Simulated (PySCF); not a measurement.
A structure optimised at PBE-D3(BJ)/def2-SVP, used in a PySCF frequency run:

```xyz
19

Ga     0.0000     0.0000     0.0000
N      0.0000     0.0000     1.7683
C     -0.8776     0.8776     2.5517
C      0.8776    -0.8776     2.5517
H     -1.5464     0.2708     3.1991
H     -0.2708     1.5464     3.1991
H     -1.5102     1.5102     1.8990
H      1.5464    -0.2708     3.1991
H      0.2708    -1.5464     3.1991
H      1.5102    -1.5102     1.8990
N      0.0000     0.0000    -1.7683
C     -0.8776    -0.8776    -2.5517
C      0.8776     0.8776    -2.5517
H     -1.5464    -0.2708    -3.1991
H     -0.2708    -1.5464    -3.1991
H     -1.5102    -1.5102    -1.8990
H      1.5464     0.2708    -3.1991
H      0.2708     1.5464    -3.1991
H      1.5102     1.5102    -1.8990
```
Charge +1, spin multiplicity 1.

Task: Write its SMILES, formula and point group.

Result: C[N](C)[Ga+][N](C)C, C4H12GaN2, D2d

Task: What are its rotational constants (standard atomic weights)?

Result: 4.5012, 0.91284, 0.91284 GHz
